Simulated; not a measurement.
C2H8B2 (`BB(C)C`), 12 atoms. The species carries charge 0 and has multiplicity 1. All runs use 2 threads of an Arm Neoverse V2 on a shared host. Correlated methods freeze the cores.

Problem. Give the basis size and wall time and peak host memory of each of these runs. RHF-MP2/def2-QZVPP energy; RKS B2PLYP (frozen core)/def2-TZVPP energy; RKS SPW92 (LDA)/def2-TZVPP energy; direct RPA on PBE orbitals/def2-TZVPP energy; RKS PBE0-D4/def2-TZVP frequencies; RHF-CCSD(T)/def2-TZVPP energy; RKS PBE0-D4/def2-QZVPP energy; RKS ωB97M-V/def2-QZVPP energy; RHF-CCSD(T)/def2-SVP energy; RKS PBE0-D4/def2-TZVP relaxation (7 steps); RKS ωB97M-V/def2-SVP energy; RKS r2SCAN-D4/def2-TZVPP energy and forces. (Estimate.)

Solution. The calculation gave: Other jobs shared the machine, so times are rough.

```tsv
level	job	functions	wall time	peak host memory (GiB)
RKS SPW92 (LDA)/def2-TZVPP	energy	236	1.3 s	0.24
RHF-CCSD(T)/def2-SVP	energy	96	3.4 s	0.41
RKS ωB97M-V/def2-SVP	energy	96	3.7 s	0.41
RKS r2SCAN-D4/def2-TZVPP	energy and forces	236	4.8 s	0.27
RKS B2PLYP (frozen core)/def2-TZVPP	energy	236	5 s	0.53
direct RPA on PBE orbitals/def2-TZVPP	energy	236	5.5 s	0.52
RKS PBE0-D4/def2-QZVPP	energy	468	8 s	1.2
RKS ωB97M-V/def2-QZVPP	energy	468	19 s	1.5
RKS PBE0-D4/def2-TZVP	relaxation (7 steps)	172	22 s	0.35
RHF-MP2/def2-QZVPP	energy	468	22 s	2.8
RKS PBE0-D4/def2-TZVP	frequencies	172	2.4 min	0.41
RHF-CCSD(T)/def2-TZVPP	energy	236	5.7 min	1.8
```
